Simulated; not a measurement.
Born–Oppenheimer molecular dynamics of AlCl2H6NSi (11 atoms, charge 0, multiplicity 1). It starts from a rough guess of a transition structure, not a stationary point.

Method: UKS r2SCAN-D4/6-31G.

```
ensemble                      : NVE (velocity Verlet)
time step                     : 0.5 fs
steps asked                   : 150
starting velocities drawn for : 1000 K
seed                          : 123384
```

Frames 1 fs apart, positions in Å.

Velocities at 20.0 fs (Å/ps):

```
Al 9.54 -7.56 18.00
N -2.51 6.10 5.18
Cl -5.75 -2.91 -15.18
Cl -1.26 5.80 -0.74
H 106.84 -62.06 48.65
Si -3.00 1.90 -2.02
H -9.17 52.15 -26.84
H -49.47 -20.77 -18.49
H 27.19 -0.35 14.75
H 7.45 -15.91 37.18
H 26.42 10.05 7.01
```

```xyz
11
Properties=species:S:1:pos:R:3 time_fs=20.0 energy_less_start_eV=-1.601 T=2370
Al -0.529 0.465 -1.033
N 1.540 0.527 -0.459
Cl -1.047 -0.396 -3.024
Cl -1.575 2.503 -0.624
H 1.909 -0.197 0.195
Si -0.726 -0.839 1.258
H 2.208 0.768 -1.201
H 1.526 1.410 -0.063
H -0.201 0.102 2.308
H -2.032 -1.650 1.769
H 0.444 -1.728 1.123
11
Properties=species:S:1:pos:R:3 time_fs=21.0 energy_less_start_eV=-1.218 T=2050
Al -0.520 0.458 -1.015
N 1.537 0.533 -0.455
Cl -1.053 -0.399 -3.040
Cl -1.576 2.509 -0.625
H 2.011 -0.253 0.237
Si -0.729 -0.837 1.256
H 2.199 0.814 -1.230
H 1.474 1.403 -0.069
H -0.175 0.102 2.323
H -2.018 -1.662 1.804
H 0.472 -1.722 1.130
11
Properties=species:S:1:pos:R:3 time_fs=22.0 energy_less_start_eV=-0.949 T=1818
Al -0.511 0.450 -0.996
N 1.537 0.536 -0.452
Cl -1.058 -0.402 -3.055
Cl -1.577 2.514 -0.625
H 2.095 -0.285 0.258
Si -0.732 -0.836 1.253
H 2.186 0.846 -1.254
H 1.419 1.425 -0.045
H -0.152 0.103 2.338
H -1.991 -1.666 1.834
H 0.502 -1.722 1.138
11
Properties=species:S:1:pos:R:3 time_fs=23.0 energy_less_start_eV=-0.848 T=1732
Al -0.502 0.441 -0.976
N 1.538 0.538 -0.449
Cl -1.064 -0.404 -3.069
Cl -1.578 2.519 -0.626
H 2.155 -0.286 0.252
Si -0.736 -0.834 1.251
H 2.167 0.863 -1.270
H 1.365 1.462 0.001
H -0.134 0.102 2.351
H -1.952 -1.662 1.859
H 0.531 -1.725 1.146
11
Properties=species:S:1:pos:R:3 time_fs=24.0 energy_less_start_eV=-0.879 T=1759
Al -0.494 0.433 -0.957
N 1.541 0.539 -0.447
Cl -1.069 -0.407 -3.084
Cl -1.578 2.525 -0.628
H 2.189 -0.255 0.220
Si -0.740 -0.832 1.249
H 2.142 0.868 -1.273
H 1.317 1.494 0.057
H -0.121 0.100 2.360
H -1.904 -1.652 1.878
H 0.555 -1.731 1.154
11
Properties=species:S:1:pos:R:3 time_fs=25.0 energy_less_start_eV=-1.056 T=1909
Al -0.487 0.423 -0.937
N 1.546 0.542 -0.444
Cl -1.074 -0.409 -3.098
Cl -1.578 2.530 -0.629
H 2.193 -0.193 0.166
Si -0.744 -0.830 1.246
H 2.110 0.863 -1.266
H 1.281 1.505 0.113
H -0.115 0.095 2.363
H -1.850 -1.637 1.893
H 0.571 -1.736 1.162
11
Properties=species:S:1:pos:R:3 time_fs=26.0 energy_less_start_eV=-1.219 T=2043
Al -0.480 0.414 -0.917
N 1.551 0.545 -0.441
Cl -1.079 -0.412 -3.112
Cl -1.578 2.534 -0.630
H 2.173 -0.109 0.095
Si -0.746 -0.828 1.244
H 2.077 0.855 -1.252
H 1.259 1.491 0.161
H -0.114 0.088 2.361
H -1.795 -1.621 1.906
H 0.579 -1.740 1.170
11
Properties=species:S:1:pos:R:3 time_fs=27.0 energy_less_start_eV=-0.984 T=1839
Al -0.474 0.404 -0.897
N 1.555 0.551 -0.437
Cl -1.083 -0.414 -3.125
Cl -1.578 2.538 -0.631
H 2.140 -0.021 0.022
Si -0.749 -0.826 1.242
H 2.047 0.850 -1.242
H 1.254 1.451 0.197
H -0.120 0.080 2.353
H -1.745 -1.607 1.919
H 0.576 -1.741 1.177
11
Properties=species:S:1:pos:R:3 time_fs=28.0 energy_less_start_eV=-0.547 T=1482
Al -0.468 0.395 -0.878
N 1.557 0.562 -0.433
Cl -1.088 -0.416 -3.138
Cl -1.577 2.542 -0.633
H 2.127 0.035 -0.024
Si -0.750 -0.825 1.240
H 2.024 0.854 -1.244
H 1.266 1.388 0.219
H -0.130 0.072 2.340
H -1.705 -1.599 1.935
H 0.564 -1.739 1.183
11
Properties=species:S:1:pos:R:3 time_fs=29.0 energy_less_start_eV=-0.876 T=1746
Al -0.463 0.385 -0.858
N 1.553 0.577 -0.430
Cl -1.092 -0.417 -3.151
Cl -1.576 2.546 -0.634
H 2.163 0.029 -0.023
Si -0.750 -0.823 1.238
H 2.008 0.870 -1.262
H 1.292 1.313 0.229
H -0.144 0.065 2.323
H -1.679 -1.599 1.956
H 0.542 -1.735 1.187
11
Properties=species:S:1:pos:R:3 time_fs=30.0 energy_less_start_eV=-1.053 T=1896
Al -0.459 0.374 -0.839
N 1.546 0.595 -0.430
Cl -1.096 -0.419 -3.163
Cl -1.574 2.550 -0.636
H 2.230 -0.021 0.007
Si -0.749 -0.821 1.236
H 1.996 0.898 -1.291
H 1.326 1.245 0.239
H -0.160 0.061 2.305
H -1.669 -1.609 1.982
H 0.514 -1.729 1.190
11
Properties=species:S:1:pos:R:3 time_fs=31.0 energy_less_start_eV=-0.728 T=1629
Al -0.456 0.364 -0.821
N 1.539 0.612 -0.431
Cl -1.100 -0.420 -3.174
Cl -1.573 2.553 -0.637
H 2.292 -0.082 0.039
Si -0.748 -0.818 1.234
H 1.985 0.935 -1.318
H 1.361 1.208 0.268
H -0.178 0.063 2.287
H -1.672 -1.625 2.011
H 0.482 -1.723 1.191
```

Of the whole run (75 fs, mean temperature of the second half 1646 K): The conserved energy stayed within 1.3 meV per atom of its start (net change 0.35 meV per atom), so the integration is sound. The system heated up, since it started high on the potential surface and ran downhill. A run of 0.075 ps of so small a system gives no equilibrium averages. The orbitals stay closed-shell, which can raise the energy where a bond breaks towards radicals; this wasn't checked here. Limits of this set-up: no polarisation functions.

Time of the run: 30 min on 2 threads of Arm Neoverse N1, with other jobs on the host, peak memory 0.23 GiB.
